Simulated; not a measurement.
Polarisability of neutral tin, [Kr] 4d10 5s2 5p2, at imaginary frequency. Method: scalar-relativistic Kohn-Sham, LDA (Slater exchange, VWN5 correlation), spin-polarised, spherical densities, finite nucleus; open shells are filled with parallel spins first (spin-orbit coupling, left out, can overturn this in heavy ions); Fermi nuclear charge, rms radius 4.6519 fm; computed with a radial shooting solver on a logarithmic mesh with Libxc functionals. Response by self-consistent Sternheimer equations with the Hartree and adiabatic LDA kernel, the relativistic mass of each level held fixed and spin-orbit coupling left out.

w (hartree),alpha1(iw) (bohr^3)
0.00266,59.32
0.0143,59.03
0.0360,57.49
0.0697,53.19
0.118,45.36
0.186,35.23
0.280,25.07
0.413,16.59
0.605,10.43
0.892,6.361
1.35,3.775
2.12,2.107
3.59,1.010
6.94,0.3580
17.5,0.07732

Static values: alpha1 = 59.33 bohr^3 (8.792 angstrom^3; uncoupled 87.50). C6 = 640.9, triple-dipole C9 = 26530 atomic units. One-pole (London) frequency 4 C6 / (3 alpha1^2) = 0.243 hartree, against 0.156 for minus the highest occupied eigenvalue. Recommended static value: 53 bohr^3 (Schwerdtfeger and Nagle, 2023 table).

Time and hardware: the calculation behind this took 1.6 s of wall time on one thread (processor not recorded).
